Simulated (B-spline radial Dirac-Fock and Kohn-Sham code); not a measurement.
# Compton profile of Fr⁷³⁺

System: the Fr⁷³⁺ ion, [Ne] 3s2 3p2.

Input of the calculation (task.json; shells as n, l, electrons):

```json
{"items": [{
  "Z": 87,
  "q": 73,
  "cfg": [[1, 0, 2], [2, 0, 2], [2, 1, 6], [3, 0, 2], [3, 1, 2]],
  "A": 223,
  "rrms": 5.6951,
  "do": ["scatter"],
  "s": [0.0, 0.07, 0.09, 0.11, 0.13, 0.15, 0.19, 0.23, 0.27, 0.33, 0.4, 0.49, 0.59, 0.71, 0.87, 1.05, 1.27, 1.54, 1.86, 2.26, 2.73, 3.31, 4.01],
  "pz": [0, 0.1, 0.2, 0.3, 0.4, 0.5, 0.6, 0.8, 1.0, 1.2, 1.4, 1.6, 1.8, 2.0, 2.5, 3.0, 4.0, 5.0, 7.0, 10.0, 15.0, 20.0, 30.0, 40.0, 60.0, 100.0],
  "hv_scatter": [1000, 8047.8, 10000, 17479.3, 20000, 30000, 200000, 1000000]
}]}
```

Command: `python xray_run.py task.json out`

Level of theory: the impulse approximation on Dirac-Fock orbitals of the configuration average with a finite nucleus; a radial atomic solver. pz is in atomic units of momentum; subshell profiles are per electron, for a selection of subshells; open shells are spread over both j values by their weights.

```
 pz   J total   J 2s1/2   J 3s1/2   J 3p3/2
  0    0.3475    0.0284    0.0565    0.0360
0.6    0.3467    0.0284    0.0562    0.0360
0.8    0.3462    0.0283    0.0560    0.0359
  1    0.3454    0.0283    0.0556    0.0359
1.2    0.3446    0.0283    0.0552    0.0359
1.4    0.3435    0.0282    0.0548    0.0359
1.6    0.3423    0.0281    0.0542    0.0359
1.8    0.3410    0.0281    0.0537    0.0359
  2    0.3395    0.0280    0.0530    0.0359
2.5    0.3352    0.0278    0.0511    0.0358
  3    0.3300    0.0275    0.0489    0.0357
  4    0.3175    0.0269    0.0437    0.0353
  5    0.3027    0.0261    0.0379    0.0345
  7    0.2691    0.0241    0.0261    0.0315
 10    0.2187    0.0204    0.0127    0.0237
 15    0.1570    0.0137   0.00546   0.00984
 20    0.1196   0.00805   0.00514   0.00329
 30   0.06965   0.00218   0.00231   0.00196
 40   0.03947  0.000827  0.000508   0.00142
 60   0.01500  0.000691  0.000177  0.000351
100  0.003732  0.000299  8.72e-05  2.29e-05
```

J(0) = 0.3475. The 3s1/2 subshell gives the largest part, 33 %.

Mean momentum ⟨p⟩ by subshell (a.u.): 1s1/2 100, 2s1/2 36.3, 2p1/2 47.1, 2p3/2 39.3, 3s1/2 20.0, 3p1/2 23.6, 3p3/2 21.3.
